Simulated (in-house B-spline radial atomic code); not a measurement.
Orbital energies and mean radii along the 71-electron series, configuration [Xe] 4f14 5d3. The effective charge is n√(-2ε), a non-relativistic measure. Computed with a radial B-spline atomic code at the basis-set limit: Dirac-Hartree-Fock, average of the configuration, finite nuclei.

For ions that NIST doesn't list, the configuration is carried over from the isoelectronic series.

```csv
ion,Z,energy of 5s1/2 (Eh),mean radius of 5s1/2 (bohr),energy of 5p3/2 (Eh),mean radius of 5p3/2 (bohr),energy of 4d5/2 (Eh),mean radius of 4d5/2 (bohr),effective charge of 5s1/2
Lr32+,103,-51.698,0.51269,-42.795,0.57951,-76.213,0.30121,50.842
Rf33+,104,-54.212,0.50284,-44.846,0.56925,-79.455,0.29684,52.063
Db34+,105,-56.792,0.49328,-46.941,0.55935,-82.76,0.29259,53.288
Sg35+,106,-59.44,0.484,-49.081,0.54979,-86.13,0.28846,54.516
Bh36+,107,-62.158,0.47498,-51.265,0.54055,-89.562,0.28444,55.748
Hs37+,108,-64.946,0.46621,-53.494,0.53161,-93.058,0.28053,56.985
Mt38+,109,-67.803,0.45769,-55.768,0.52296,-96.618,0.27673,58.225
Ds39+,110,-70.734,0.44938,-58.087,0.51459,-100.24,0.27302,59.47
Rg40+,111,-73.741,0.44129,-60.45,0.50647,-103.93,0.26941,60.721
Cn41+,112,-76.824,0.43339,-62.859,0.49861,-107.68,0.26589,61.977
Fl43+,114,-83.225,0.41818,-67.81,0.48357,-115.36,0.25912,64.508
Mc44+,115,-86.548,0.41083,-70.353,0.47638,-119.3,0.25586,65.783
Lv45+,116,-89.953,0.40366,-72.942,0.4694,-123.3,0.25267,67.064
Ts46+,117,-93.444,0.39663,-75.576,0.46261,-127.36,0.24957,68.354
Og47+,118,-97.024,0.38976,-78.255,0.45601,-131.49,0.24654,69.651
```

Task: How does the screening of 5s1/2 change?

Result: Z less the effective charge goes from 52.16 at Z = 103 to 48.35 at Z = 118.

Timing: 15 timed runs behind this took 0.81 to 1.9 s of wall time each (median 1.2 s), on one thread (processor not recorded).
